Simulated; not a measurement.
One composition, many first guesses: W(O)F4, drawn as [O]=[W]([F])([F])([F])[F]. Multiplicity 1 throughout.

Atoms are numbered as in this geometry, which each start damages in one way:

```xyz
6

W      0.1047    -0.0609     0.0982
O      1.2321    -0.7161     1.1458
F     -1.1304     0.6464    -1.0472
F      0.0595     1.6673     0.8051
F      1.0449    -0.3195    -1.4961
F     -1.3108    -1.2173     0.4943
```
Charge 0, spin multiplicity 1.

Level of theory: PBE0/def2-TZVP with def2 ECPs, restricted.

|  | start | first stationary point | final structure | point group | ΔE (kcal/mol) |
|---|---|---|---|---|---|
| A | every atom displaced at random, sigma 0.30 A | minimum | same bonds | C4v | 0.0 |
| B | positions of O2 and F3 exchanged | minimum | same bonds; against A: F–W 1.82/1.92 against 1.85 Å; sorted bond angles differing by up to 75° | C3v | 21.1 |
| C | bond W1-F6 stretched by 1.4 A | minimum | same bonds; against A: F–W 1.82/1.92 against 1.85 Å; sorted bond angles differing by up to 75° | C3v | 21.1 |
| D | all coordinates scaled by 1.25 | minimum | same bonds; against A: F–W 1.82/1.92 against 1.85 Å; sorted bond angles differing by up to 75° | C3v | 21.1 |

ΔE is the electronic energy of the final structure above the lowest one found. Bonds are judged by distance (1.2 times the sum of covalent radii, 1.32 for bridging hydrogen, 1.5 where pieces are held stiffly; atoms across a flat four-ring of two O, N, S or halogen bridges, and doubly bridged s-block atoms, are not joined). A few starts can't show that the lowest structure is among them.
Spin–orbit coupling is left out, which matters for heavy atoms.
